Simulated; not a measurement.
Results of a calculation; reference values are marked as such.
Q: These are the eigenvalues of the occupied orbitals of an atom or ion with whole-number occupations (eV). Level of theory: scalar-relativistic Kohn-Sham, BLYP, spin-polarised, spherical densities, finite nucleus; Fermi nuclear charge, rms radius of each element as measured or else 0.836 A^(1/3) + 0.57 fm (a radial shooting solver on a logarithmic mesh with Libxc functionals).

orbital  eigenvalue
1s down   -169885.5
1s up     -169885.5
2s up     -33828.84
2s down   -33828.74
2p up     -26222.84
2p down   -26222.75
3s up     -8949.591
3s down   -8949.559
3p up     -6904.968
3p down   -6904.935
3d up     -5538.083
3d down   -5538.018
4s up     -2489.459
4s down   -2489.380
4p up     -1826.382
4p down   -1826.311
4d up     -1305.640
4d down   -1305.555
4f up     -803.6077
4f down   -803.5271
5s up     -617.1647
5s down   -616.9691
5p up     -399.6819
5p down   -399.5117
5d up     -214.7532
5d down   -214.5857
6s up     -107.0811
6s down   -106.2179
6p up      -53.5599
6p down    -51.9458
5f up      -45.5018
5f down    -45.0739
7s up      -15.4306
7s down    -13.9172
6d up      -13.6157

Which element is it, and in what charge state? The configuration may be excited. Open shells, if any, are filled with parallel spins first.

A: Z = 107, bohrium, charge +1: Bh+ in [Rn] 5f14 6d4 7s2. The list shows which subshells hold electrons but not how many an open one holds; the 1s level, -6243.2 hartree, gives Z - s = 111.7 by -(Z - s)^2/2, which with screening and relativity narrows Z to a few neighbours, and the depths of the outer levels then fix element, charge and occupations together.

The run behind this needed 0.34 s of wall time on one thread (processor not recorded).
